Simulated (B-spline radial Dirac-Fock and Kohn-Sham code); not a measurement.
**Fm⁷⁺: photoemission with 4280 eV photons**

System: the Fm⁷⁺ ion, [Rn] 5f7.

These are calculated numbers from a B-spline atomic structure program; the model is the independent-particle Dirac-Slater model, thresholds from Dirac-Fock. The asymmetry parameter β is from the dipole term alone. Kinetic energies are from the vacuum level. Open shells are spread statistically over j, without multiplet splitting.

```tsv
subshell	electrons	binding (eV)	kinetic (eV)	σ (kb)	β
N1 (4s)	2	2084.0	2196.0	7.23	1.55
N2 (4p1/2)	2	1884.5	2395.5	8.69	1.53
N3 (4p3/2)	4	1509.3	2770.7	25.8	1.47
N4 (4d3/2)	4	1196.3	3083.7	30.6	1.28
N5 (4d5/2)	6	1129.7	3150.3	41.9	1.36
N6 (4f5/2)	6	716.0	3564.0	19.4	1.08
N7 (4f7/2)	8	698.1	3581.9	23.8	1.06
O1 (5s)	2	579.8	3700.2	2.29	1.61
O2 (5p1/2)	2	495.3	3784.7	2.63	1.67
O3 (5p3/2)	4	398.5	3881.5	6.92	1.59
O4 (5d3/2)	4	271.4	4008.6	6.60	1.39
O5 (5d5/2)	6	256.5	4023.5	8.92	1.43
O6 (5f5/2)	3	117.6	4162.4	1.42	1.11
O7 (5f7/2)	4	115.1	4164.9	1.74	1.07
P1 (6s)	2	169.6	4110.4	0.570	1.62
P2 (6p1/2)	2	138.6	4141.4	0.599	1.70
P3 (6p3/2)	4	117.4	4162.6	1.50	1.62
```

Branching ratios of the spin-orbit partners (statistical value in brackets): 4p 2.97 (2.00), 4d 1.37 (1.50), 4f 1.23 (1.33), 5p 2.63 (2.00), 5d 1.35 (1.50), 5f 1.22 (1.33), 6p 2.51 (2.00).
